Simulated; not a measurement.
AlC3N3⁺, that is Al(CN)3 with one electron fewer. Total charge 1; doublet. Geometry PBE-D4/def2-SVP, that of the neutral singlet; atoms count from 1.

```
atom    x (Å)    y (Å)    z (Å)
 Al1   0.0010  -0.0010  -0.0003
  C2   0.5405   1.2603   1.3403
  N3   0.8679   2.0381   2.1583
  C4   0.9671  -1.6439  -0.2166
  N5   1.5590  -2.6508  -0.3464
  C6  -1.5056   0.3817  -1.1242
  N7  -2.4299   0.6156  -1.8112
```

Q: Estimate the Mulliken populations from the PBE0/def2-TZVP orbitals of the program.

A: 
| atom | charge (e) | spin (α − β) |
| --- | --- | --- |
| Al1 | 0.85 | -0.04 |
| C2 | -0.09 | 0.10 |
| N3 | 0.14 | 0.25 |
| C4 | -0.09 | 0.10 |
| N5 | 0.14 | 0.25 |
| C6 | -0.09 | 0.10 |
| N7 | 0.14 | 0.25 |
Mulliken values depend strongly on the basis.

Q: Where does the spin sit?

A: Summed by element: Al -0.04, C 0.29, N 0.74, of 1 unpaired in all. Largest on single atoms: N3 0.25, N5 0.25, N7 0.25.

Q: And the Mayer bond orders between heavy atoms (over 0.3)?

A: Al1–C2 0.90 (1.92 Å); Al1–C4 0.90 (1.92 Å); Al1–C6 0.90 (1.92 Å); C2–N3 2.56 (1.18 Å); C4–N5 2.56 (1.18 Å); C6–N7 2.56 (1.18 Å).
